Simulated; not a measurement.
Species: the plutonium ion Pu4+. Configuration: [Hg] 5f4 6p5 6d1 (not the ground configuration). Method: scalar-relativistic Kohn-Sham, SOGGA, spin-polarised, spherical densities, finite nucleus; open shells are filled with parallel spins first (spin-orbit coupling, left out, can overturn this in heavy ions); Fermi nuclear charge, rms radius 5.8948 fm; computed with a radial shooting solver on a logarithmic mesh with Libxc functionals.

Unscreened Slater integrals over Kohn-Sham orbitals (hartree). They are taken over the spin-up orbitals.

\begin{tabular}{lr}
integral & value \\ \hline
F0(6d,6d) & 0.40844 \\
F2(6d,6d) & 0.22320 \\
F4(6d,6d) & 0.15208 \\
F0(6d,5f) & 0.48885 \\
F2(6d,5f) & 0.17959 \\
F4(6d,5f) & 0.099495 \\
G1(6d,5f) & 0.097697 \\
G3(6d,5f) & 0.078070 \\
G5(6d,5f) & 0.060380 \\
F0(6d,6p) & 0.45887 \\
F2(6d,6p) & 0.23099 \\
G1(6d,6p) & 0.25701 \\
G3(6d,6p) & 0.16388 \\
F0(6d,6s) & 0.47969 \\
G2(6d,6s) & 0.13482 \\
F0(5f,5f) & 0.74815 \\
F2(5f,5f) & 0.37669 \\
F4(5f,5f) & 0.24682 \\
F6(5f,5f) & 0.18141 \\
F0(5f,6p) & 0.61158 \\
F2(5f,6p) & 0.27950 \\
G2(5f,6p) & 0.18492 \\
G4(5f,6p) & 0.13807 \\
F0(5f,6s) & 0.68935 \\
G3(5f,6s) & 0.22264 \\
F0(6p,6p) & 0.54717 \\
F2(6p,6p) & 0.30172 \\
F0(6p,6s) & 0.59123 \\
G1(6p,6s) & 0.37277 \\
F0(6s,6s) & 0.65465 \\
\end{tabular}

Derived for the open shells (J is the average intra-shell exchange parameter used in DFT+U). 5f: F4/F2 = 0.655, F6/F2 = 0.482, J = (286 F2 + 195 F4 + 250 F6)/6435 = 0.03127 hartree. 6p: J = F2/5 = 0.06034 hartree. 6d: Racah B = F2/49 - 5 F4/441 = 0.002831 hartree, C = 35 F4/441 = 0.01207 hartree, C/B = 4.26, F4/F2 = 0.681, J = (F2 + F4)/14 = 0.02681 hartree.

The run behind this took 0.44 s of wall time on one thread (processor not recorded).
